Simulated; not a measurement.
Someone proposes this structure and relaxes it. Si(CH3)(OH)3, start shape: seesaw, trans C/O.

```xyz
11

Si    -0.2672    -0.3243    -0.4373
C     -0.2672    -0.3243     1.5221
H     -1.2946    -0.3243     1.8860
H      0.2466    -1.2141     1.8860
H      0.2466     0.5655     1.8860
O     -0.2672    -0.3243    -2.2918
H      0.6120    -0.3243    -2.7018
O      1.5874    -0.3243    -0.4373
H      1.9974    -0.3243     0.4419
O     -1.1944     1.2818    -0.4373
H     -1.3994     1.6368    -1.3164
```
Charge 0, spin multiplicity 1.

Calculation: PBE0/def2-TZVP, restricted as run.

After 17 energy evaluations the energy has fallen by 84.0 kcal/mol and the intended bonds are there, in a shape that is tetrahedral. The end point (C1): minimum.

Final distances Si1–C2 1.848 Å, Si1–O6 1.639 Å, Si1–O8 1.648 Å, Si1–O10 1.638 Å; angles at Si1 104, 106, 109, 112, 113, 113°.

Bonds are judged by distance (1.2 times the sum of covalent radii, 1.32 for bridging hydrogen, 1.5 where pieces are held stiffly; atoms across a flat four-ring of two O, N, S or halogen bridges, and doubly bridged s-block atoms, are not joined).
